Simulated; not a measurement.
Ar9+, 9 electrons, occupied as 1s1 2s2 2p5 3s1 (not the ground configuration). Method: non-relativistic Kohn-Sham, TPSS, spin-unpolarised, spherical densities, point nucleus; meta-GGA in the generalised Kohn-Sham scheme; computed with a radial shooting solver on a logarithmic mesh with Libxc functionals.

Local quantities along the radius. ELF = 1/(1 + alpha^2) is the electron localisation function; alpha = (tau - tau_W)/tau_unif compares the Pauli kinetic energy density with that of the uniform gas; -r V(r) is the screened charge that the Kohn-Sham potential presents (atomic units).

r (bohr),ELF,alpha,-r V(r)
0.003914,0.999,0.03147,17.97
0.004378,0.999,0.03218,17.95
0.004897,0.999,0.03300,17.94
0.005477,0.999,0.03395,17.91
0.006127,0.999,0.03504,17.89
0.006853,0.999,0.03631,17.86
0.007665,0.999,0.03778,17.83
0.008573,0.998,0.03949,17.80
0.009666,0.998,0.04167,17.76
0.01081,0.998,0.04408,17.72
0.01209,0.998,0.04695,17.67
0.01353,0.997,0.05039,17.62
0.01513,0.997,0.05455,17.56
0.01692,0.996,0.05962,17.50
0.01893,0.996,0.06587,17.42
0.02117,0.995,0.07365,17.34
0.02368,0.993,0.08347,17.25
0.02649,0.991,0.09602,17.15
0.02963,0.988,0.1123,17.05
0.03314,0.982,0.1338,16.93
0.03706,0.974,0.1628,16.79
0.04146,0.961,0.2023,16.65
0.04637,0.938,0.2575,16.49
0.05186,0.899,0.3357,16.32
0.05801,0.833,0.4482,16.13
0.06489,0.728,0.6108,15.92
0.07258,0.584,0.8442,15.69
0.08118,0.423,1.167,15.44
0.0908,0.286,1.580,15.15
0.1024,0.191,2.056,14.81
0.1145,0.150,2.383,14.48
0.1281,0.145,2.430,14.18
0.1433,0.176,2.160,13.89
0.1602,0.254,1.716,13.58
0.1792,0.381,1.275,13.26
0.2005,0.534,0.9337,12.94
0.2242,0.671,0.7007,12.65
0.2508,0.766,0.5520,12.35
0.2805,0.824,0.4619,11.96
0.3138,0.854,0.4129,11.55
0.3509,0.864,0.3968,11.20
0.3925,0.853,0.4152,10.92
0.4391,0.809,0.4852,10.69
0.4911,0.699,0.6561,10.46
0.5493,0.476,1.049,10.22
0.6144,0.220,1.885,10.02
0.6872,0.090,3.188,9.865
0.7686,0.060,3.975,9.726
0.8597,0.090,3.188,9.661
0.9616,0.237,1.793,9.661
1.084,0.603,0.8106,9.615
1.213,0.877,0.3749,9.502
1.356,0.970,0.1768,9.397
1.517,0.993,0.08621,9.393
1.697,0.998,0.04363,9.399
1.898,0.999,0.02299,9.357
2.123,1.000,0.01262,9.279
2.375,1.000,0.007206,9.195
2.656,1.000,0.004263,9.123
2.971,1.000,0.002607,9.071

On this mesh the ELF has minima near r = 0.13, 0.77 bohr, which separate the shells, and maxima near 0.35 (0.86).

Cost: the calculation behind this took 0.06 s of wall time on one thread of Intel Xeon Platinum 8488C. The host was shared with other jobs, which can slow a run.
